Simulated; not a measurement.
Results of a calculation; reference values are marked as such.
Valence configurations of Pa3+ (all share [Rn]). Code: a radial shooting solver on a logarithmic mesh with Libxc functionals. Model: Dirac Kohn-Sham, PBE, spin-unpolarised, spherical densities, finite nucleus; open shells fill j = l - 1/2 first; Fermi nuclear charge, rms radius 5.6995 fm. Energies are relative to 5f2; eigenvalues in eV.

valence,E (eV),e(5f5/2),e(6d3/2),e(7p1/2),e(7s1/2)
5f2,0.000,-24.398,-,-,-
5f1 6d1,3.056,-27.712,-23.671,-,-
5f1 7s1,4.689,-29.628,-,-,-23.174
5f1.5 6d0.5,1.287,-26.022,-22.977,-,-
7s1 7p1,18.025,-,-,-20.418,-25.398
5f1 7p1,9.324,-30.422,-,-18.998,-
7p2,23.009,-,-,-20.827,-
7s2,13.049,-,-,-,-24.966

NIST lists [Rn] 5f2 as the ground configuration; this level of theory agrees among the configurations tried. The energies are those of spherical spin-averaged densities, not of single terms.

Time and hardware: 8 timed runs behind this took 0.14 to 0.17 s of wall time each (median 0.15 s), on one thread (processor not recorded).
